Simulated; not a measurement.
Species: Es I. Configuration: [Rn] 5f11 6d2 (not the ground configuration). All-electron calculation, Dirac Kohn-Sham, BLYP, spin-unpolarised, spherical densities, point nucleus; open shells fill j = l - 1/2 first. Program: a radial shooting solver on a logarithmic mesh with Libxc functionals.

Spin-orbit splittings of the eigenvalues, e(l+1/2) - e(l-1/2), with zeta = 2 splitting/(2l+1) and mean radii in bohr:

shell  occ.  splitting (eV)  zeta (eV)  <r> j=l-1/2  <r> j=l+1/2
2p        6            5559       3706      0.04023      0.05148
3p        6            1306      870.4       0.1228       0.1430
3d       10           252.3      100.9       0.1227       0.1285
4p        6           352.8      235.2       0.2808       0.3193
4d       10           62.85      25.14       0.3133       0.3244
4f       14           17.34      4.955       0.3076       0.3129
5p        6           90.63      60.42       0.5961       0.6774
5d       10           13.41      5.363       0.7426       0.7706
5f       11           1.766     0.5047        1.150        1.209
6p        6           13.64      9.091        1.435        1.732
6d        2          0.3107     0.1243        4.141        5.036
7p        0          0.5084     0.3390        5.695        7.129

Run time: the calculation behind this needed 0.3 s of wall time on one thread (processor not recorded).
